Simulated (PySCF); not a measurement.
# ²⁹Si chemical shifts

Method: GIAO PBE0/pcSseg-1 shieldings, geometry: GFN2-xTB, in PySCF (no relativistic terms, single conformer, in vacuum, equivalent nuclei averaged).

Shieldings were converted by a linear fit to measured shifts: ²⁹Si (scatter 8.9 ppm rms, 25.8 ppm with the 6 outliers that the fit left out vs TMS, solution or neat liquid). Occasional misses reach two or three times the rms, and more in compound classes unlike the fitted ones.

Task: Give the ²⁹Si shifts of `C[SiH2]O[C@@H](C)CO`, `CCCN[Si@H](N)F`, `C=C1C=C(F)C[C@H](Cl)[SiH2]1`, `C=C1C=C(F)[SiH2][C@H](Cl)C1`, `C=Cc1nc([SiH2]O[SiH3])no1`.

Result: 
```tsv
compound	environment	δ (ppm)
C[SiH2]O[C@@H](C)CO	silicon bonded to C, O, 2 H	-29.3
CCCN[Si@H](N)F	silicon bonded to F, 2 N, H	-36.0
C=C1C=C(F)C[C@H](Cl)[SiH2]1	silicon bonded to 2 C, 2 H, in a 6-membered ring	-48.6
C=C1C=C(F)[SiH2][C@H](Cl)C1	silicon bonded to 2 C, 2 H, in a 6-membered ring	-53.3
[CH2:1]=[CH:2][c:3]1[n:4][c:5]([SiH2:6][O:7][SiH3:8])[n:9][o:10]1	Si8: silicon bonded to O, 3 H	-39.4
[CH2:1]=[CH:2][c:3]1[n:4][c:5]([SiH2:6][O:7][SiH3:8])[n:9][o:10]1	Si6: silicon bonded to C, O, 2 H	-41.1
```

Cost: 5 timed runs behind this (PBE0/pcSseg-1 NMR shielding; inputs of 17 to 19 atoms) took 49 to 94 s of wall time each (median 72 s), on one thread of Arm Neoverse N1. The hosts were shared with other jobs.
